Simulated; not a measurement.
Program: an electronic-structure code. Geometries: PBE0-D4/def2-TZVP. ΔE: electronic, gas phase. CBS: MP2 limit from def2 TZ/QZ plus the TZ coupled-cluster correction, frozen cores. def2 core potentials past Kr. For Ga, Sb outer-core shells are correlated without core-valence functions, which leaves a few kJ/mol of doubt a bond. Scalar relativity is left out up to krypton. One conformer a species, not always the lowest.

`C[CH2][SbH][OH]` + `[OH][GaH2]` → `CC[O][GaH2]` + `[OH][SbH2]`  (substitution at a C–Sb bond)

```
          species  CCSD(T)/CBS(def2) energy (Eh)
`C[CH2][SbH][OH]`                     -395.51282
     `[OH][GaH2]`                    -2000.92981
    `CC[O][GaH2]`                    -2079.43172
     `[OH][SbH2]`                     -316.98030
```

Work out ΔE.

ΔE = (-2079.43172) + (-316.98030) − (-395.51282) − (-2000.92981) = 0.03061 Eh = +19.2 kcal/mol.

Largest T1 diagnostic among the species: 0.015.

In def2-TZVPP, CCSD(T) changes the Hartree–Fock value by +4.0 kcal/mol (the triples alone add +0.4 kcal/mol) and MP2 changes it by +6.9 kcal/mol.

Wall times of runs on species here (5 to 11 atoms): PBE0-D4/def2-TZVPP single point (4 runs), 1.1 to 3 s each; CCSD(T)/def2-TZVPP single point (4 runs), 12 s to 6.7 min each. They ran on 2 to 4 threads of Arm Neoverse V1 (where recorded). Some hosts were shared with other jobs. The program was a development build.
